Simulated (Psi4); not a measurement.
CH3Te, charge +1, singlet, geometry from GFN2-xTB (a state made from the parent by changing its charge) (all electrons, no relativity); HF/3-21G (Psi4).

Psi4 was given this input:
```
memory 2 GB

molecule mol {
1 1
  C    -1.785852   -0.113509    0.031210
  Te    0.329673    0.016821   -0.004335
  H    -2.161481   -0.847544   -0.699403
  H    -2.169326   -0.241435    1.056043
  H    -2.097054    0.895318   -0.318501
no_reorient
}

set basis 3-21g
set reference rhf
set scf_type pk

energy('scf')
print_variables()
```

It wrote (shortened):

```
   => Loading Basis Set <=

    Name: 3-21G
    Role: ORBITAL
    Keyword: BASIS

         ---------------------------------------------------------
                                   SCF
               by Justin Turney, Rob Parrish, Andy Simmonett
                          and Daniel G. A. Smith
                              RHF Reference
         ---------------------------------------------------------

  ==> Geometry <==

    Molecular point group: c1
    Full point group: C1

    Geometry (in Angstrom), charge = 1, multiplicity = 1:

       Center              X                  Y                   Z               Mass
    ------------   -----------------  -----------------  -----------------  -----------------
         C           -1.888785982299    -0.117841225752     0.032246268197    12.000000000000
         TE           0.226739017701     0.012488774248    -0.003298731803   129.906222748000
         H           -2.264414982299    -0.851876225752    -0.698366731803     1.007825032230
         H           -2.272259982299    -0.245767225752     1.057079268197     1.007825032230
         H           -2.199987982299     0.890985774248    -0.317464731803     1.007825032230

  Running in c1 symmetry.

  Rotational constants: A =      5.11411  B =      0.25345  C =      0.25277 [cm^-1]
  Rotational constants: A = 153317.01125  B =   7598.29539  C =   7577.82100 [MHz]
  Nuclear repulsion =  118.147608068117023

  Charge       = 1
  Multiplicity = 1
  Electrons    = 60
  Nalpha       = 30
  Nbeta        = 30

  ==> Algorithm <==

  SCF Algorithm Type is PK.
  DIIS enabled.
  MOM disabled.
  Fractional occupation disabled.
  Guess Type is SAD.
  Energy threshold   = 1.00e-06
  Density threshold  = 1.00e-06
  Integral threshold = 1.00e-12

  ==> Primary Basis <==

  Basis Set: 3-21G
    Blend: 3-21G
    Number of shells: 24
    Number of basis functions: 48
    Number of Cartesian functions: 48
    Spherical Harmonics?: false
    Max angular momentum: 2

  ==> Integral Setup <==

  Using in-core PK algorithm.
   Calculation information:
      Number of atoms:                   5
      Number of AO shells:              24
      Number of primitives:             51
      Number of atomic orbitals:        48
      Number of basis functions:        48

      Integral cutoff                 1.00e-12
      Number of threads:                 1

  Performing in-core PK
  Using 1384152 doubles for integral storage.
  We computed 41990 shell quartets total.
[...]

  ==> Iterations <==

                        Total Energy        Delta E     RMS |[F,P]|

   @RHF iter SAD: -6618.95220427620370   -6.61895e+03   0.00000e+00
   @RHF iter   1: -6622.18990203631165   -3.23770e+00   8.46909e-03 DIIS/ADIIS
   @RHF iter   2: -6622.24581793232210   -5.59159e-02   1.77270e-03 DIIS/ADIIS
   @RHF iter   3: -6622.25060269972710   -4.78477e-03   6.97708e-04 DIIS/ADIIS
   @RHF iter   4: -6622.25149610920562   -8.93409e-04   1.82203e-04 DIIS/ADIIS
   @RHF iter   5: -6622.25170520762276   -2.09098e-04   5.16579e-05 DIIS
   @RHF iter   6: -6622.25172122281128   -1.60152e-05   7.86934e-06 DIIS
   @RHF iter   7: -6622.25172153896347   -3.16152e-07   1.76245e-06 DIIS
   @RHF iter   8: -6622.25172156653571   -2.75722e-08   7.99392e-07 DIIS
  Energy and wave function converged.

  ==> Post-Iterations <==

    Orbital Energies [Eh]
    ---------------------

    Doubly Occupied:

[...]
    Virtual:

[...]
    Final Occupation by Irrep:
              A
    DOCC [    30 ]
    NA   [    30 ]
    NB   [    30 ]

  @RHF Final Energy: -6622.25172156653571

   => Energetics <=

    Nuclear Repulsion Energy =            118.1476080681170231
    One-Electron Energy =               -9335.6509154527611827
    Two-Electron Energy =                2595.2515858181091062
    Total Energy =                      -6622.2517215665357071

Computation Completed

Properties will be evaluated at   0.000000,   0.000000,   0.000000 [a0]

Properties computed using the SCF density matrix

 Multipole Moments:

 ------------------------------------------------------------------------------------
     Multipole            Electronic (a.u.)      Nuclear  (a.u.)        Total (a.u.)
 ------------------------------------------------------------------------------------

 L = 1.  Multiply by 2.5417464519 to convert [e a0] to [Debye]
 Dipole X            :         11.0602190          -11.8654957           -0.8052767
 Dipole Y            :          0.4972281           -0.4994334           -0.0022053
 Dipole Z            :         -0.1222512            0.1194144           -0.0028369
 Magnitude           :                                                    0.8052847

 ------------------------------------------------------------------------------------

  Variable Map:
  ----------------------------------------------------------------------------
[...]
  Array Variable Map:
  ----------------------------------------------------------------------------
[...]
[...]
```
